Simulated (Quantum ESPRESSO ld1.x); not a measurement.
ld1.x (Quantum ESPRESSO 7.5) input

```
 &input
    atom='Am',
    iswitch=1,
    rel=1,
    lsd=1,
    dft='SLA-VWN',
    config='[He] 2s2 2p5',
    verbosity='high',
    prefix='ld1',
    max_out_wfc=37,
    file_charge='ld1.rho',
 /
```

Output:

```
     Program LD1 v.7.5 starts

     --------------------------- All-electron run ----------------------------

     scalar relativistic calculation

     atomic number is 95.00
     dft =SLA-VWN   lsd =1 sic =0 latt =0  beta=0.20 tr2=1.0E-14
     Exchange-correlation= SLA-VWN
                           (   1   2   0   0   0   0   0)
     mesh =2145 r(mesh) =  99.29777 a.u. xmin = -8.00 dx = 0.00800
     1 Ry =  13.60569312 eV, c = 137.03599908

     n l     nl                  e(Ry)          e(Ha)          e(eV)
     1 0     1S 1( 1.00)   -9941.783375669   -4970.891687835-135264.8537046
     2 0     2S 1( 1.00)   -2408.861040951   -1204.430520476 -32774.2240991
     2 1     2P 1( 3.00)   -2099.285200327   -1049.642600163 -28562.2302133
     1 0     1S 2( 1.00)   -9940.095724389   -4970.047862194-135241.8920392
     2 0     2S 2( 1.00)   -2406.428359474   -1203.214179737 -32741.1257815
     2 1     2P 2( 2.00)   -2096.557831546   -1048.278915773 -28525.1224706

     final scf error:  6.9E-16 reached in  12 iterations

     Etot =  -36940.171500 Ry,  -18470.085750 Ha, -502596.637337 eV
     Total magnetization:    1.00 Bohr mag.

     Ekin =   47458.302898 Ry,   23729.151449 Ha,  645703.105372 eV
     Encl =  -85935.497197 Ry,  -42967.748598 Ha,-1169212.003232 eV
     Eh   =    1858.419927 Ry,     929.209964 Ha,   25285.091221 eV
     Exc  =    -321.397128 Ry,    -160.698564 Ha,   -4372.830699 eV

     normalization and overlap integrals

     s(1S/1S) =  1.000000  <r> =   0.0130  <r2> =    0.0002  r(max) =   0.0076
     s(1S/2S) = -0.059696
     s(2S/2S) =  1.000000  <r> =   0.0537  <r2> =    0.0034  r(max) =   0.0455
     s(2P/2P) =  1.000000  <r> =   0.0502  <r2> =    0.0031  r(max) =   0.0391
     s(1S/1S) =  1.000000  <r> =   0.0130  <r2> =    0.0002  r(max) =   0.0076
     s(1S/2S) = -0.059676
     s(2S/2S) =  1.000000  <r> =   0.0537  <r2> =    0.0034  r(max) =   0.0455
     s(2P/2P) =  1.000000  <r> =   0.0502  <r2> =    0.0031  r(max) =   0.0391

     ------------------------ End of All-electron run ------------------------
```

Run on one thread of a shared host, so times are rough (Intel(R) Xeon(R) Processor @ 2.60GHz): 0.59 s of CPU time, 0.67 s wall, 12 iterations on 2145 mesh points.
